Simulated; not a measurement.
`[CH3][Ge]([OH])([F])[F]` + HBr → `[CH3][Ge]([F])([F])[Br]` + H₂O at 298.15 K and 1 bar (ligand exchange at a Ge–O bond).

Isolated molecules relaxed with PBE0-D4/def2-TZVP; ΔE leaves out vibrations. CCSD(T)/CBS adds triple-zeta CCSD(T) − MP2 to the extrapolated MP2 energy (def2 sets, frozen cores). This one scheme is used for every species. For Br, Ge outer-core shells are correlated without core-valence functions, which leaves a few kJ/mol of doubt a bond. Scalar relativity is left out up to krypton. One conformer a species, not always the lowest.

```json
{"species": "`[CH3][Ge]([OH])([F])[F]`", "CCSD(T)/CBS energy (Eh)": "-2391.46120", "H − E (kJ/mol)": "167.4", "S (J/(mol·K))": "357.0"}
{"species": "HBr", "CCSD(T)/CBS energy (Eh)": "-2573.91920", "H − E (kJ/mol)": "24.6", "S (J/(mol·K))": "198.6"}
{"species": "`[CH3][Ge]([F])([F])[Br]`", "CCSD(T)/CBS energy (Eh)": "-4889.01358", "H − E (kJ/mol)": "133.7", "S (J/(mol·K))": "368.9"}
{"species": "H₂O", "CCSD(T)/CBS energy (Eh)": "-76.37941", "H − E (kJ/mol)": "66.4", "S (J/(mol·K))": "188.7"}
```

H − E and S are ideal-gas, rigid-rotor, harmonic terms from PBE0-D4/def2-TZVP, for one conformer and one mirror image of each species. 1 Eh = 2625.50 kJ/mol, R = 8.31446 J/(mol·K).

Task: By hand: ΔE, ΔH, ΔS and ΔG.

Result: ΔE = (-4889.01358) + (-76.37941) − (-2391.46120) − (-2573.91920) = -0.01259 Eh = -33.1 kJ/mol. Δ(H − E) = 133.7 + 66.4 − 167.4 − 24.6 = 8.1, so ΔH = -25.0 kJ/mol. ΔS = 368.9 + 188.7 − 357.0 − 198.6 = 2.0 J/(mol·K). ΔG = -25.0 − 298.15 × (2.0)/1000 = -25.6 kJ/mol.

Task: By hand: the equilibrium constant, and the temperature at which ΔG would vanish if ΔH and ΔS stayed fixed.

Result: log₁₀ K = −ΔG/(RT ln 10) = 4.5. ΔH and −TΔS have one sign here, so there is no such temperature.

The number of gas molecules stays the same, so ΔS is small and ΔH decides. A doubt of 5 kJ/mol in ΔE shifts log₁₀ K by 0.9 here. Other conformers and mirror images would add mixing entropy, several J/(mol·K) or more a flexible species. These are equilibria of isolated gas molecules and say nothing of rates. Largest T1 diagnostic: 0.012 (customary marks: 0.02 for closed shells, 0.045 for open ones).

ΔS is within the doubt of such terms, so its sign, and with it that verdict, could turn.

Wall-clock times of runs on species here (2 to 9 atoms): PBE0-D4/def2-TZVP relaxation (4 runs), 0.8 to 53 s each; PBE0-D4/def2-TZVP vibrational analysis (4 runs), 0.8 s to 4.7 min each. They ran on 2 to 4 threads of AMD EPYC 7R13 (where recorded). Some hosts were shared, and the program was a development build.
